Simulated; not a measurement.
Reactions of `COB(C)[SiH3]`.

Isolated molecules relaxed with PBE0-D4/def2-TZVP; ΔE leaves out vibrations. CCSD(T)/CBS adds triple-zeta CCSD(T) − MP2 to the extrapolated MP2 energy (def2 sets, frozen cores). This one scheme is used for every species. DFT in def2-TZVPP. Open shells (•) are unrestricted, without spin–orbit coupling. def2 core potentials past Kr. For In outer-core shells are correlated without core-valence functions, which leaves a few kJ/mol of doubt a bond. One conformer a species, not always the lowest.

```csv
reaction,CCSD(T)/CBS(def2) (kJ/mol)
`COB(C)[SiH3]` → `CBOC` + `[SiH2]`,?
`COB(C)[SiH3]` → `COB[SiH3]` + `[CH2]` (triplet),481
`COB(C)[SiH3]` → `BCOC[SiH3]`,238
`COB(C)[SiH3]` + `C[O][In]([OH])[SH]` → `C[O][In]([SH])[O][SiH3]` + `CBOC`,-131
`COB(C)[SiH3]` → `BC(O)[SiH2]C`,130
`COB(C)[SiH3]` → `C[B][SiH3]`• + `C[O]`•,586
`COB(C)[SiH3]` → `B[SiH](C)CO`,179
`COB(C)[SiH3]` → `B[SiH2]COC`,257
`COB(C)[SiH3]` + NH₃ → `COB(C)N` + SiH₄,?
`COB(C)[SiH3]` + H₂S → `COB(C)S` + SiH₄,?
```

(1) Fill in the missing values. (An estimate is asked.)

Largest T1 diagnostic: 0.019, for `C[O]`•.

Answers

(1) Computed: `COB(C)[SiH3]` → `CBOC` + `[SiH2]`: +210.0 kJ/mol; `COB(C)[SiH3]` + NH₃ → `COB(C)N` + SiH₄: -127.1 kJ/mol; `COB(C)[SiH3]` + H₂S → `COB(C)S` + SiH₄: -99.0 kJ/mol.

Wall-clock times of runs on species here: PBE0-D4/def2-TZVP vibrational analysis (15 runs), 0.9 s to 3.8 min each. They ran on 2 to 4 threads of various AMD EPYC, Arm Neoverse and Intel Xeon processors (where recorded), plus one NVIDIA H100 GPU for one of the runs. Some shared hosts and GPUs; development build.
